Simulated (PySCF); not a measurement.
Isomers of C6H15O2P, one GFN2-xTB conformer each. Single-point energies are computed at PBE0/pcSseg-1 (PySCF, gas phase, no added dispersion term), electronic only.

```json
{"SMILES": "CC[P@](=O)(O)C(C)(C)C", "GFN2-xTB relative energy (kJ/mol)": "0.0"}
{"SMILES": "CC(C)[P@H](=O)CCCO", "GFN2-xTB relative energy (kJ/mol)": "125.5"}
{"SMILES": "CC[P@](C)(=O)CCOC", "GFN2-xTB relative energy (kJ/mol)": "145.9"}
{"SMILES": "CCC(C)(C)[P@@](C)(=O)O", "GFN2-xTB relative energy (kJ/mol)": "4.1"}
{"SMILES": "CCCC[P@@](=O)(O)CC", "GFN2-xTB relative energy (kJ/mol)": "19.6"}
{"SMILES": "CCC[P@](=O)(O)C(C)C", "GFN2-xTB relative energy (kJ/mol)": "11.3"}
{"SMILES": "CC[P@](=O)(O)CC(C)C", "GFN2-xTB relative energy (kJ/mol)": "13.2"}
{"SMILES": "CCP(=O)(CC)COC", "GFN2-xTB relative energy (kJ/mol)": "158.9"}
```

Conformers: `[CH3:1][CH2:2][P@:3](=[O:4])([OH:5])[C:6]([CH3:7])([CH3:8])[CH3:9]` with C1–C2–P3–O4 50°, C2–P3–O5–H 126°; `[CH3:1][CH:2]([CH3:3])[P@H:4](=[O:5])[CH2:6][CH2:7][CH2:8][OH:9]` with C1–C2–P4–O5 -64°, C2–P4–C6–C7 -155°, P4–C6–C7–C8 -42°, C6–C7–C8–O9 66°, C7–C8–O9–H -151°; `[CH3:1][CH2:2][P@:3]([CH3:4])(=[O:5])[CH2:6][CH2:7][O:8][CH3:9]` with C1–C2–P3–C4 66°, C2–P3–C6–C7 161°, P3–C6–C7–O8 59°, C6–C7–O8–C9 -165°; `[CH3:1][CH2:2][C:3]([CH3:4])([CH3:5])[P@@:6]([CH3:7])(=[O:8])[OH:9]` with C1–C2–C3–C4 -178°, C2–C3–P6–C7 -56°, C3–P6–O9–H -124°; `[CH3:1][CH2:2][CH2:3][CH2:4][P@@:5](=[O:6])([OH:7])[CH2:8][CH3:9]` with C1–C2–C3–C4 178°, C2–C3–C4–P5 176°, C3–C4–P5–O6 -47°, C4–P5–O7–H -128°, C4–P5–C8–C9 -55°; `[CH3:1][CH2:2][CH2:3][P@:4](=[O:5])([OH:6])[CH:7]([CH3:8])[CH3:9]` with C1–C2–C3–P4 -177°, C2–C3–P4–O5 48°, C3–P4–O6–H 127°, C3–P4–C7–C8 52°; `[CH3:1][CH2:2][P@:3](=[O:4])([OH:5])[CH2:6][CH:7]([CH3:8])[CH3:9]` with C1–C2–P3–O4 52°, C2–P3–O5–H 122°, C2–P3–C6–C7 -61°, P3–C6–C7–C8 172°; `[CH3:1][CH2:2][P:3](=[O:4])([CH2:5][CH3:6])[CH2:7][O:8][CH3:9]` with C1–C2–P3–O4 173°, C2–P3–C5–C6 173°, C2–P3–C7–O8 64°, P3–C7–O8–C9 180°.

What does PBE0/pcSseg-1 give for the same structures?

| SMILES | PBE0/pcSseg-1 E (Eh) | PBE0/pcSseg-1 (kJ/mol) | GFN2-xTB (kJ/mol) | point group |
| --- | --- | --- | --- | --- |
| CC[P@](=O)(O)C(C)(C)C | -728.89958 | 0.0 | 0.0 | C1 |
| CC[P@](=O)(O)CC(C)C | -728.89954 | 0.1 | 13.2 | C1 |
| CCCC[P@@](=O)(O)CC | -728.89890 | 1.8 | 19.6 | C1 |
| CCC[P@](=O)(O)C(C)C | -728.89886 | 1.9 | 11.3 | C1 |
| CCC(C)(C)[P@@](C)(=O)O | -728.89819 | 3.6 | 4.1 | C1 |
| CC[P@](C)(=O)CCOC | -728.84987 | 130.5 | 145.9 | C1 |
| CCP(=O)(CC)COC | -728.84291 | 148.8 | 158.9 | C1 |
| CC(C)[P@H](=O)CCCO | -728.84277 | 149.1 | 125.5 | C1 |

Both levels put the same isomer lowest; measured from each level's own lowest isomer, the values differ by up to 23.6 kJ/mol (CC(C)[P@H](=O)CCCO: 125.5 against 149.1). Neighbours about 10 kJ/mol apart or less (CC[P@](=O)(O)C(C)(C)C and CC[P@](=O)(O)CC(C)C; CC[P@](=O)(O)CC(C)C and CCCC[P@@](=O)(O)CC; CCCC[P@@](=O)(O)CC and CCC[P@](=O)(O)C(C)C; CCC[P@](=O)(O)C(C)C and CCC(C)(C)[P@@](C)(=O)O; others) can change places with a better method, another conformer or zero-point energy.

Which frontier levels, dipoles and rotational constants go with these structures?

| SMILES | HOMO (eV, PBE0/pcSseg-1) | LUMO (eV) | dipole (D) | A, B, C (MHz) |
| --- | --- | --- | --- | --- |
| CC[P@](=O)(O)C(C)(C)C | -7.51 | 1.01 | 2.46 | 2034, 1043, 992.5 |
| CC[P@](=O)(O)CC(C)C | -7.65 | 1.05 | 2.48 | 2191, 793.3, 775.5 |
| CCCC[P@@](=O)(O)CC | -7.59 | 1.05 | 2.64 | 2456, 648.2, 591.7 |
| CCC[P@](=O)(O)C(C)C | -7.52 | 1.11 | 2.49 | 1924, 845.0, 794.2 |
| CCC(C)(C)[P@@](C)(=O)O | -7.55 | 1.04 | 2.46 | 1675, 1240, 1093 |
| CC[P@](C)(=O)CCOC | -7.25 | 1.15 | 2.91 | 2812, 776.4, 740.5 |
| CCP(=O)(CC)COC | -7.34 | 0.96 | 3.92 | 1421, 1079, 861.7 |
| CC(C)[P@H](=O)CCCO | -7.18 | 1.23 | 2.76 | 2644, 845.8, 748.8 |

Time and hardware: 8 timed runs behind this (PBE0/pcSseg-1 NMR shielding; inputs of 24 atoms) took 51 s to 2.6 min of wall time each (median 1.7 min), on one thread of Arm Neoverse V1 (where recorded). Some hosts were shared with other jobs.
